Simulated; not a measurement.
Cost and result for the atomization energy of C₃H₈AsB (13 atoms, 14 bonds).

Z-matrix (Å, degrees):
```
B
C 1 1.771
C 1 1.703 2 47.7
C 1 1.781 2 85.8 3 32.1
H 1 1.190 2 102.0 3 132.2
H 1 1.193 2 120.7 3 -90.4
H 2 1.082 1 120.7 3 108.5
H 2 1.082 1 106.1 3 -116.6
H 3 1.087 1 110.1 2 -112.8
As 4 1.945 1 119.5 2 -141.4
H 4 1.083 1 104.6 2 83.2
H 10 1.526 4 96.2 1 -170.2
H 10 1.521 4 95.4 1 -77.7
```

The species carries charge 0 and has multiplicity 1. Correlated methods include outer-core shells of As, which these sets cover unevenly. Scalar relativity is left out up to krypton. The bonds changed during the relaxation, so this is another structure than the one it started from. The geometry is a stationary point of PBE0-D4/def2-TZVP. It is one conformer, not always the lowest. Program: an electronic-structure code. All runs use 2 threads of an AMD EPYC 7R13 on a shared host and a share of an NVIDIA H100 80 GB. Times are those of one run each, without the atoms' runs, and a repeat can differ threefold. Electronic energies, without spin–orbit coupling; frozen cores. CCSD(T)/CBS adds CCSD(T) − MP2 in def2-TZVPP to the MP2 limit, and its time is that of the two runs behind it. T1 = 0.011. With those shells the extrapolation isn't a true limit. B3LYP takes the VWN-RPA correlation (the form of Gaussian; ORCA's B3LYP/G).

CCSD(T)/CBS is a level of theory with its own doubt, some kJ/mol a heavy atom from the limit and from the frozen cores, so smaller differences don't rank the functionals.

```tsv
level	functions	wall time
PBE0-D4/def2-TZVPP	284	2.5 s
ωB97X-V/def2-TZVPP	284	3 s
B3LYP-D4/def2-TZVPP (with forces)	284	3.2 s
r2SCAN-D4/def2-TZVPP (with forces)	284	3.9 s
PBE-D4/def2-TZVPP (with forces)	284	4.2 s
B2PLYP/def2-TZVPP	284	4.5 s
MP2/def2-QZVPP	557	4.5 s
ωB97M-V/def2-TZVPP (with forces)	284	5.5 s
CCSD(T)/def2-TZVPP	284	6 s
CCSD(T)/CBS(def2)	–	11 s
```

**Question.** What atomization energy does each give, and how far from CCSD(T)/CBS? (Estimate.)

**Answer.** The calculation gave: 
| level | atomization (kcal/mol) | difference from CCSD(T)/CBS | per bond |
| --- | --- | --- | --- |
| PBE0-D4/def2-TZVPP | 1143.7 | 15.4 | 1.1 |
| ωB97X-V/def2-TZVPP | 1137.9 | 9.6 | 0.7 |
| B3LYP-D4/def2-TZVPP (with forces) | 1135.5 | 7.2 | 0.5 |
| r2SCAN-D4/def2-TZVPP (with forces) | 1141.1 | 12.8 | 0.9 |
| PBE-D4/def2-TZVPP (with forces) | 1160.5 | 32.2 | 2.3 |
| B2PLYP/def2-TZVPP | 1121.4 | -6.9 | -0.5 |
| MP2/def2-QZVPP | 1131.6 | 3.3 | 0.2 |
| ωB97M-V/def2-TZVPP (with forces) | 1136.4 | 8.1 | 0.6 |
| CCSD(T)/def2-TZVPP | 1104.1 | -24.2 | -1.7 |
| CCSD(T)/CBS(def2) | 1128.3 | 0.0 | 0.0 |

The D4 term adds +10.9 kcal/mol with B3LYP and +5.7 kcal/mol with PBE0; it sums over pairs of atoms, weighted by their polarisabilities, and B3LYP, whose exchange is more repulsive, gets the larger term. From PBE to PBE0 (25 % exact exchange), in def2-TZVPP and without D4, the atomization energy moves by −15.7 kcal/mol: exact exchange takes away binding that semilocal exchange gives to molecules. In def2-TZVPP, CCSD(T) changes the Hartree–Fock value by +277.4 kcal/mol (the triples alone add +17.9 kcal/mol) and MP2 changes it by +290.7 kcal/mol; breaking electron pairs costs correlation energy, which Hartree–Fock lacks.
